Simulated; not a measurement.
Values are calculated unless marked as measured or tabulated.
Ce24+, 34 electrons, occupied as [Ar] 3d10 4s2 4p4.

Code: a radial shooting solver on a logarithmic mesh with Libxc functionals. Model: Dirac Kohn-Sham, PBE, spin-unpolarised, spherical densities, finite nucleus; open shells fill j = l - 1/2 first; Fermi nuclear charge, rms radius 4.8771 fm.

Energy parts (eV):
part                      energy
total                 -234037.77
kinetic                251615.22
electron-nucleus      -544690.45
Hartree                 64040.50
exchange-correlation    -5003.04

Orbitals (lengths in bohr, moments of r in powers of bohr; r(max) is where P^2 peaks):
orbital,occ.,eigenvalue (eV),<r^2>,<1/r>,r(max)
1s1/2,2,-40971.47,0.0008209,63.34,0.01574
2s1/2,2,-7171.116,0.01297,14.95,0.08917
2p1/2,2,-6814.538,0.009507,14.93,0.06794
2p3/2,4,-6366.972,0.01076,13.52,0.07319
3s1/2,2,-2080.958,0.08673,5.452,0.2534
3p1/2,2,-1930.781,0.08138,5.369,0.2399
3p3/2,4,-1840.558,0.08847,5.020,0.2511
3d3/2,4,-1580.933,0.07148,4.891,0.2010
3d5/2,6,-1561.276,0.07346,4.803,0.2041
4s1/2,2,-891.4759,0.3781,2.497,0.5631
4p1/2,2,-831.8271,0.3862,2.428,0.5651
4p3/2,2,-806.5366,0.4100,2.320,0.5840

The highest occupied level is 4p3/2 at -806.54 eV. The electron density at the nucleus is 3.834e+05 e/bohr^3. The density falls to 0.001 e/bohr^3 at r = 1.41 bohr. For comparison, the ionisation energy in NIST's Atomic Spectra Database is 824 eV (theoretical). In exact Kohn-Sham theory the highest level is minus the ionisation energy, but local and semilocal functionals leave it too shallow, through self-interaction and a potential that decays too fast; potentials with the right tail come closer. Summed over all electrons, <r^2> = 3.855 bohr^2, which gives a Langevin (diamagnetic) susceptibility term of -3.05 x 10^-6 cm^3/mol.

Beside tabulated values, note that spin-unpolarised runs miss the spin-polarisation part of the exchange energy of open shells.

Time and hardware: the run behind this took 0.12 s (wall time) on one thread (processor not recorded).
